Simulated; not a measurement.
The numbers below are computed, except where a source is named.
Sn XIII, 38 electrons, occupied as [Ar] 3d10 4s1 4p6 4d(3/2: 3, 5/2: 0) (not the ground configuration). Level of theory: Dirac Kohn-Sham, relativistic LDA (MacDonald-Vosko exchange, VWN5 correlation), spin-unpolarised, spherical densities, finite nucleus; Fermi nuclear charge, rms radius 4.6519 fm (a radial shooting solver on a logarithmic mesh with Libxc functionals).

Normalised radial functions P(r) = r R(r) (large component), r in bohr:

r,4p3/2,4d3/2
0.001463,0.0016,0.0000
0.00189,0.0026,0.0000
0.002422,0.0042,0.0000
0.003129,0.0068,0.0001
0.004042,0.0110,0.0002
0.005179,0.0174,0.0003
0.00669,0.0276,0.0007
0.008573,0.0429,0.0013
0.01107,0.0667,0.0025
0.01419,0.1003,0.0048
0.01833,0.1494,0.0094
0.02349,0.2130,0.0177
0.03035,0.2947,0.0334
0.0392,0.3849,0.0615
0.05023,0.4618,0.1073
0.06489,0.4957,0.1823
0.08315,0.4393,0.2880
0.1074,0.2464,0.4285
0.1376,-0.0736,0.5729
0.1778,-0.4603,0.6769
0.2278,-0.7196,0.6566
0.2943,-0.6607,0.4333
0.3802,-0.1795,-0.0121
0.4872,0.5328,-0.5607
0.6293,1.1418,-1.0381
0.8064,1.2839,-1.2044
1.042,0.9588,-1.0050
1.335,0.4885,-0.6071
1.724,0.1532,-0.2425
2.21,0.0288,-0.0619
2.854,0.0025,-0.0081

4p3/2: eigenvalue -314.57 eV, 2 radial nodes at r = 0.131, 0.406 bohr, <r> = 0.815 bohr, 90 % of the charge inside 1.17 bohr. 4d3/2: eigenvalue -246.59 eV, 1 radial node at r = 0.378 bohr, <r> = 0.871 bohr, 90 % of the charge inside 1.28 bohr.

Cost: the calculation behind this took 0.11 s (wall time) on one thread (processor not recorded).
